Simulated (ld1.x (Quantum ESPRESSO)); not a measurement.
LDA (PZ) TM dataset for Pu (Z = 94), scalar-relativistic all-electron reference.

Input for ld1.x (Quantum ESPRESSO) 7.5:

```
&input
   title='Pu', zed=94., rel=1, dft='PZ', iswitch=3,
   config='[Rn] 5f6 6d0 7s2 7p0',
   nld=4, rlderiv=4.55, eminld=-2.0, emaxld=5.0, deld=0.02
 /
 &inputp
   pseudotype=2, tm=.true., lloc=-2, rcloc=1.20,
   nlcc=.true., rcore=1.00,
   file_pseudopw='Pu.UPF', file_wfcaegen='ae.wfc', file_wfcncgen='nc.wfc', file_beta='beta', file_chi='chi'
 /
4
7S  1  0   2.00   0.00  2.55  2.55  0.0
7P  2  1   0.00   0.00  4.20  4.20  0.0
6D  3  2   0.00   0.00  3.10  3.10  0.0
5F  4  3   6.00   0.00  1.50  1.50  0.0
 &test
   configts(1)='5f6 6d0 7s2 7p0'
 /
```

Command:

```bash
ld1.x < Pu.in > Pu.out
```

The program printed (shortened: banner, matrices, multipoles, cross overlaps and the repeated all-electron block are left out):

```
Program LD1 v.7.5
     --------------------------- All-electron run ----------------------------

     Pu
     scalar relativistic calculation

     atomic number is 94.00
     dft =PZ   lsd =0 sic =0 latt =0  beta=0.20 tr2=1.0E-14
     Exchange-correlation= PZ
                           (   1   1   0   0   0   0   0)
     mesh =1293 r(mesh) = 100.15362 a.u. xmin = -7.00 dx = 0.01250
     1 Ry =  13.60569312 eV, c = 137.03599908

     n l     nl                  e(Ry)          e(Ha)          e(eV)
     1 0     1S 1( 2.00)     -8990.3651     -4495.1826   -122320.1489
     2 0     2S 1( 2.00)     -1694.8503      -847.4251    -23059.6128
     2 1     2P 1( 6.00)     -1396.4744      -698.2372    -19000.0019
     3 0     3S 1( 2.00)      -430.7724      -215.3862     -5860.9567
     3 1     3P 1( 6.00)      -348.4529      -174.2264     -4740.9432
     4 0     4S 1( 2.00)      -110.9966       -55.4983     -1510.1850
     4 1     4P 1( 6.00)       -84.1463       -42.0732     -1144.8692
     3 2     3D 1(10.00)      -279.6276      -139.8138     -3804.5277
     5 0     5S 1( 2.00)       -24.8072       -12.4036      -337.5192
     5 1     5P 1( 6.00)       -16.3889        -8.1944      -222.9818
     4 2     4D 1(10.00)       -58.0364       -29.0182      -789.6258
     6 0     6S 1( 2.00)        -3.6199        -1.8100       -49.2515
     5 2     5D 1(10.00)        -7.7915        -3.8957      -106.0082
     4 3     4F 1(14.00)       -30.6369       -15.3184      -416.8360
     6 1     6P 1( 6.00)        -1.6564        -0.8282       -22.5365
     5 3     5F 1( 6.00)        -0.1562        -0.0781        -2.1246
     6 2     6D 1( 0.00)        -0.1095        -0.0547        -1.4895
     7 0     7S 1( 2.00)        -0.2971        -0.1486        -4.0427
     7 1     7P 1( 0.00)        -0.0755        -0.0378        -1.0275

     final scf error:  1.3E-15 reached in  39 iterations

     Etot =  -59112.913986 Ry,  -29556.456993 Ha, -804272.167294 eV

     Ekin =   70269.775902 Ry,   35134.887951 Ha,  956069.006748 eV
     Encl = -150376.887455 Ry,  -75188.443727 Ha,-2045981.783503 eV
     Eh   =   21947.045139 Ry,   10973.522569 Ha,  298604.761113 eV
     Exc  =    -952.847572 Ry,    -476.423786 Ha,  -12964.151652 eV

     normalization and overlap integrals

     s(1S/1S) =  1.000000  <r> =   0.0132  <r2> =    0.0002  r(max) =   0.0078
     s(2S/2S) =  1.000000  <r> =   0.0554  <r2> =    0.0037  r(max) =   0.0465
     s(2P/2P) =  1.000000  <r> =   0.0520  <r2> =    0.0033  r(max) =   0.0400
     s(3S/3S) =  1.000000  <r> =   0.1431  <r2> =    0.0235  r(max) =   0.1329
     s(3P/3P) =  1.000000  <r> =   0.1480  <r2> =    0.0254  r(max) =   0.1362
     s(4S/4S) =  1.000000  <r> =   0.3093  <r2> =    0.1079  r(max) =   0.2957
     s(4P/4P) =  1.000000  <r> =   0.3343  <r2> =    0.1268  r(max) =   0.3148
     s(3D/3D) =  1.000000  <r> =   0.1347  <r2> =    0.0212  r(max) =   0.1115
     s(5S/5S) =  1.000000  <r> =   0.6385  <r2> =    0.4557  r(max) =   0.6106
     s(5P/5P) =  1.000000  <r> =   0.7207  <r2> =    0.5830  r(max) =   0.6748
     s(4D/4D) =  1.000000  <r> =   0.3464  <r2> =    0.1380  r(max) =   0.3188
     s(6S/6S) =  1.000000  <r> =   1.4145  <r2> =    2.2376  r(max) =   1.2927
     s(5D/5D) =  1.000000  <r> =   0.8434  <r2> =    0.8081  r(max) =   0.7647
     s(4F/4F) =  1.000000  <r> =   0.3405  <r2> =    0.1354  r(max) =   0.2744
     s(6P/6P) =  1.000000  <r> =   1.7790  <r2> =    3.5760  r(max) =   1.5593
     s(5F/5F) =  1.000000  <r> =   1.4429  <r2> =    2.7307  r(max) =   0.9942
     s(6D/6D) =  1.000000  <r> =   3.6167  <r2> =   16.1499  r(max) =   2.4762
     s(7S/7S) =  1.000000  <r> =   4.0758  <r2> =   18.8444  r(max) =   3.4271
     s(7P/7P) =  1.000000  <r> =   6.2244  <r2> =   44.5679  r(max) =   5.1126

     ------------------------ End of All-electron run ------------------------

     --------------------- Generating NC pseudopotential ---------------------

      Generating local potential from pseudized AE potential:
      Matching radius rcloc =   1.2000
      Enforcing V''(0)=0 (lloc=-2)

      Local pseudo, rcloc= 1.199 Estimated cut-off energy=    22.10 Ry

      Computing core charge for nlcc:

       r > 1.01 : true rho core
       r < 1.01 : rho core = a sin(br)/r    a=  29.38  b=   2.50

      Integrated core pseudo-charge :  23.00

      Wfc   7S  rcut= 2.539  Using Troullier-Martins method

      Wfc   7P  rcut= 4.186  Using Troullier-Martins method

      Wfc   6D  rcut= 3.101  Using Troullier-Martins method

      Wfc   5F  rcut= 1.502  Using Troullier-Martins method

     ------------------- End of pseudopotential generation -------------------

     Computing logarithmic derivative in   4.54022
     Computing logarithmic derivative in   4.54022
     Computing the partial wave expansion
     R is outside the sphere for l=    0 j= 0.00
     R is outside the sphere for l=    1 j= 0.00
     R is outside the sphere for l=    2 j= 0.00
     R is outside the sphere for l=    3 j= 0.00

     ---------------------- Testing the pseudopotential ----------------------

     Pu
     scalar relativistic calculation

     atomic number is 94.00   valence charge is  8.00
     dft =PZ   lsd =0 sic =0 latt =0  beta=0.20 tr2=1.0E-14
     mesh =1293 r(mesh) = 100.15362 xmin = -7.00 dx = 0.01250

     n l     nl             e AE (Ry)        e PS (Ry)    De AE-PS (Ry)
     4 3     5F   1( 6.00)       -0.15615       -0.15614       -0.00002
     3 2     6D   1( 0.00)       -0.10948       -0.10948       -0.00000
     1 0     7S   1( 2.00)       -0.29713       -0.29713       -0.00000
     2 1     7P   1( 0.00)       -0.07552       -0.07552       -0.00000

     eps = 4.0E-16  iter =  6

     Etot =  -59112.913986 Ry,  -29556.456993 Ha, -804272.167294 eV
     Etotps =   -72.133849 Ry,     -36.066925 Ha,    -981.431020 eV

     Ekin =      72.537913 Ry,      36.268957 Ha,     986.928590 eV
     Encl =    -111.270868 Ry,     -55.635434 Ha,   -1513.917282 eV
     Ehrt =      30.634844 Ry,      15.317422 Ha,     416.808284 eV
     Ecxc =     -52.821910 Ry,     -26.410955 Ha,    -718.678701 eV
     (Ecc =     -40.550077 Ry,     -20.275038 Ha,    -551.711902 eV)
     Epseu=     -11.213829 Ry,      -5.606914 Ha,    -152.571911 eV

     ---------------------- End of pseudopotential test ----------------------
```

Note: ghost states, extra bound levels that the all-electron valence spectrum of the same l lacks: p at -122.4 eV, s at -121.3 eV, s at -18.1 eV. A true bound ghost makes a file unfit for plane-wave use.

Generation and configuration tests took about 3.8 s on one core of a shared server CPU.
